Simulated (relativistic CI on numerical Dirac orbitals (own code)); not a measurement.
**Cf⁸⁰⁺: q coefficients and field-shift factors**

Calculated at this level of theory: Dirac-Coulomb-Breit CI, orbitals from a KLI potential per configuration, derivatives by finite differences, unscaled Slater integrals, QED left out (own radial code, finite nucleus).

Configuration list (outside the closed core [Ne]): 3s2 3p6, 3s2 3p5 3d, 3s 3p6 3d, 3p6 3d2, 3p5 3d3. Double excitations out of closed p, d and f shells are left out; levels of such configurations are missing from the list, as are those of other unlisted configurations, and high levels can miss mixing partners.

With x = (α/α₀)² − 1 an excitation energy changes as ω = ω₀ + qx; K = 2q/ω₀ is the relative enhancement. Terms are leading LS components, so labels can repeat. The field-shift factor is F = δν/δ⟨r²⟩ for the transition from the lowest level.

Lowest level 3s2 3p6 1S_0.

```tsv
Level	ω₀ (cm⁻¹)	q (cm⁻¹)	K	F (GHz/fm²)
3s2 3p5 3d 3P°_0	2796833	307400	0.22	184
3s2 3p5 3d 3P°_1	2942716	317800	0.216	188
3s2 3p5 3d 3F°_3	2959687	285200	0.193	185
3s2 3p5 3d 3D°_2	3015559	301400	0.2	187
3s2 3p5 3d 3F°_4	5189183	2.69e+06	1.04	427
3s2 3p5 3d 1D°_2	5259291	2.707e+06	1.03	427
3s2 3p5 3d 3D°_3	5384947	2.708e+06	1.01	432
3s2 3p5 3d 1P°_1	5726023	2.74e+06	0.957	417
3s2 3p5 3d 3F°_2	14227410	1.708e+07	2.4	-11500
3s2 3p5 3d 3D°_1	14668139	1.719e+07	2.34	-11500
3s2 3p5 3d 3P°_2	16566879	1.953e+07	2.36	-11300
3s2 3p5 3d 3F°_3	16623165	1.953e+07	2.35	-11300
3s 3p6 3d 3D_1	17159211	1.811e+07	2.11	-84800
3s 3p6 3d 3D_2	17245944	1.813e+07	2.1	-84900
3s 3p6 3d 3D_3	19468542	2.052e+07	2.11	-84600
3s 3p6 3d 1D_2	19637472	2.057e+07	2.1	-84800
3p6 3d2 3F_2	34515409	3.625e+07	2.1	-170000
3p6 3d2 3P_0	34816988	3.629e+07	2.08	-170000
3p6 3d2 3F_3	36780674	3.867e+07	2.1	-170000
3p6 3d2 3P_2	36907436	3.867e+07	2.1	-170000
3p6 3d2 1G_4	36941193	3.866e+07	2.09	-170000
3p6 3d2 3P_1	36977826	3.87e+07	2.09	-170000
3p5 3d3 3D°_2	37353317	3.654e+07	1.96	-169000
```

At this charge energies of transitions that change n are usually good to better than 1 %, and those within a shell (Δn = 0) to a few per cent.
